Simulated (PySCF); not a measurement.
Isomers of C5H10Se, mass 149.995 u with the commonest isotopes. The calculation used PBE0-D3(BJ)/def2-SVP geometry optimisation, gas phase (PySCF). One conformer each, none proved a minimum here; rigid rotors.

**Question.** Order these by out-of-plane moment Σ m c² = (Ia + Ib − Ic)/2, largest first.
A. `[CH2:1]=[CH:2][CH2:3][C@@H:4]([CH3:5])[SeH:6]` with C1–C2–C3–C4 -115°, C2–C3–C4–C5 174°, C3–C4–Se6–H 178°
B. `[CH3:1][CH2:2]/[CH:3]=[CH:4]\[Se:5][CH3:6]` with C1–C2–C3–C4 -119°, C3–C4–Se5–C6 178°
C. `[CH3:1][CH2:2][Se:3][CH:4]1[CH2:5][CH2:6]1` with C1–C2–Se3–C4 67°, C2–Se3–C4–C5 67°
D. `[CH3:1][CH2:2][C:3](=[Se:4])[CH2:5][CH3:6]` with C1–C2–C3–Se4 6°, C2–C3–C5–C6 91°
E. `[CH3:1][Se:2][CH2:3][CH:4]1[CH2:5][CH2:6]1` with C1–Se2–C3–C4 65°, Se2–C3–C4–C5 -162°
F. `[CH2:1]=[CH:2][C@H:3]([SeH:4])[CH2:5][CH3:6]` with C1–C2–C3–Se4 -108°, C2–C3–Se4–H -164°, C2–C3–C5–C6 -64°

**Answer.** C (25.59 u·Å²), D (22.18 u·Å²), B (17.32 u·Å²), E (15.41 u·Å²), A (13.91 u·Å²), F (13.56 u·Å²).

**Question.** Order these by rotational constant B, smallest first.
A. `[CH2:1]=[CH:2][C@H:3]([SeH:4])[CH2:5][CH3:6]` with C1–C2–C3–Se4 -108°, C2–C3–Se4–H -164°, C2–C3–C5–C6 -64°
B. `[CH3:1][CH2:2][C:3](=[Se:4])[CH2:5][CH3:6]` with C1–C2–C3–Se4 6°, C2–C3–C5–C6 91°
C. `[CH3:1][CH2:2][Se:3][CH:4]1[CH2:5][CH2:6]1` with C1–C2–Se3–C4 67°, C2–Se3–C4–C5 67°
D. `[CH3:1][CH2:2]/[CH:3]=[CH:4]\[Se:5][CH3:6]` with C1–C2–C3–C4 -119°, C3–C4–Se5–C6 178°
E. `[CH3:1][Se:2][CH2:3][CH:4]1[CH2:5][CH2:6]1` with C1–Se2–C3–C4 65°, Se2–C3–C4–C5 -162°
F. `[CH2:1]=[CH:2][CH2:3][C@@H:4]([CH3:5])[SeH:6]` with C1–C2–C3–C4 -115°, C2–C3–C4–C5 174°, C3–C4–Se6–H 178°

**Answer.** D (1039 MHz), E (1222 MHz), F (1321 MHz), A (1402 MHz), C (1697 MHz), B (1895 MHz).

**Question.** Order these by dipole moment, largest first.
A. `[CH3:1][CH2:2][C:3](=[Se:4])[CH2:5][CH3:6]` with C1–C2–C3–Se4 6°, C2–C3–C5–C6 91°
B. `[CH2:1]=[CH:2][C@H:3]([SeH:4])[CH2:5][CH3:6]` with C1–C2–C3–Se4 -108°, C2–C3–Se4–H -164°, C2–C3–C5–C6 -64°
C. `[CH3:1][CH2:2]/[CH:3]=[CH:4]\[Se:5][CH3:6]` with C1–C2–C3–C4 -119°, C3–C4–Se5–C6 178°

**Answer.** A (2.66 D), B (1.58 D), C (1.02 D).

```csv
SMILES,point group,Ia (u·Å²),Ib (u·Å²),Ic (u·Å²),κ,μa (D),μb (D),μc (D)
C=C[C@H]([SeH])CC,C1,169.60,360.55,503.03,-0.60,1.41,0.64,0.30
C[Se]CC1CC1,C1,97.78,413.56,480.52,-0.92,1.28,0.75,0.35
C=CC[C@@H](C)[SeH],C1,153.48,382.51,508.17,-0.72,0.36,1.36,0.55
CC/C=C\[Se]C,C1,78.38,486.58,530.33,-0.97,0.43,0.88,0.27
CC[Se]C1CC1,C1,141.85,297.84,388.52,-0.65,0.11,1.51,0.14
CCC(=[Se])CC,C1,217.78,266.68,440.10,0.27,2.28,1.31,0.33
```

Time and hardware: 6 timed runs behind this (PBE0-D3(BJ)/def2-SVP geometry optimisation; inputs of 16 atoms) took 41 s to 1.8 min of wall time each (median 94 s), on one thread (processor not recorded).
